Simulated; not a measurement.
Values are calculated unless marked as measured or tabulated.
Po VII, configuration [Xe] 4f14 5d10 (the NIST ground configuration). Code: a radial shooting solver on a logarithmic mesh with Libxc functionals. Model: Dirac Kohn-Sham, PBE, spin-unpolarised, spherical densities, finite nucleus; Fermi nuclear charge, rms radius 5.5628 fm.

Spin-orbit splittings of the eigenvalues, e(l+1/2) - e(l-1/2), with zeta = 2 splitting/(2l+1) and mean radii in bohr:

shell  occ.  splitting (eV)  zeta (eV)  <r> j=l-1/2  <r> j=l+1/2
2p        6            2456       1637      0.05291      0.06208
3p        6           551.8      367.9       0.1587       0.1754
3d       10           116.5      46.62       0.1521       0.1571
4p        6           136.9      91.29       0.3704       0.4052
4d       10           25.56      10.22       0.4078       0.4188
4f       14           5.985      1.710       0.4258       0.4318
5p        6           27.34      18.23       0.8566       0.9410
5d       10           3.659      1.464        1.115        1.147

Cost: the run behind this took 0.12 s of wall time on one thread (processor not recorded).
